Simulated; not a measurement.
Results of a calculation; reference values are marked as such.
Species: Lr I. Configuration: [Rn] 5f14 7s2 6f1 (not the ground configuration). Level of theory: Dirac Kohn-Sham, LDA (Slater exchange, Perdew-Wang correlation), spin-unpolarised, spherical densities, finite nucleus; open shells fill j = l - 1/2 first; Fermi nuclear charge, rms radius 5.95 fm (estimated from 0.836 A^(1/3) + 0.57 fm) (a radial shooting solver on a logarithmic mesh with Libxc functionals).

X-ray form factor f0, the Fourier transform of the density (f0(0) = 103):

sin(theta)/lambda (1/angstrom)  f0 (electrons)
0.05                                   100.711
0.1                                     97.516
0.15                                    93.191
0.2                                     88.454
0.25                                    83.623
0.3                                     78.870
0.4                                     70.070
0.5                                     62.609
0.6                                     56.482
0.8                                     47.234
1                                       40.573
1.25                                    34.306
1.5                                     29.290
2                                       21.527

Run time: the run behind this needed 0.23 s of wall time on one thread (processor not recorded).
